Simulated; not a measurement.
Question: These are the eigenvalues of the occupied orbitals of an atom or ion with whole-number occupations (hartree). Method: non-relativistic Kohn-Sham, PBE, spin-polarised, spherical densities, point nucleus; computed with a radial shooting solver on a logarithmic mesh with Libxc functionals.

| orbital | eigenvalue |
|---|---|
| 1s down | -5153.117 |
| 1s up | -5153.117 |
| 2s up | -925.5852 |
| 2s down | -925.5815 |
| 2p up | -900.3715 |
| 2p down | -900.3686 |
| 3s up | -247.9927 |
| 3s down | -247.9913 |
| 3p up | -235.2089 |
| 3p down | -235.2076 |
| 3d up | -211.3123 |
| 3d down | -211.3101 |
| 4s up | -70.15641 |
| 4s down | -70.15434 |
| 4p up | -63.91910 |
| 4p down | -63.91683 |
| 4d up | -52.20200 |
| 4d down | -52.19918 |
| 4f up | -35.71419 |
| 4f down | -35.71151 |
| 5s up | -18.39466 |
| 5s down | -18.38963 |
| 5p up | -15.72223 |
| 5p down | -15.71724 |
| 5d up | -10.89445 |
| 5d down | -10.88893 |
| 6s up | -4.90195 |
| 6s down | -4.85223 |
| 5f up | -4.84092 |
| 5f down | -4.83017 |
| 6p up | -4.04324 |
| 6p down | -3.98724 |
| 6d up | -2.67272 |

Which element is it, and in what charge state? The configuration may be excited. Open shells, if any, are filled with parallel spins first.

Answer: Z = 108, hassium, charge +6: Hs6+ in [Rn] 5f14 6d2. The list shows which subshells hold electrons but not how many an open one holds; the 1s level, -5153.1 hartree, gives Z - s = 101.5 by -(Z - s)^2/2, which with screening narrows Z to a few neighbours, and the depths of the outer levels then fix element, charge and occupations together.

Run time: the calculation behind this took 0.26 s of wall time on one thread (processor not recorded).
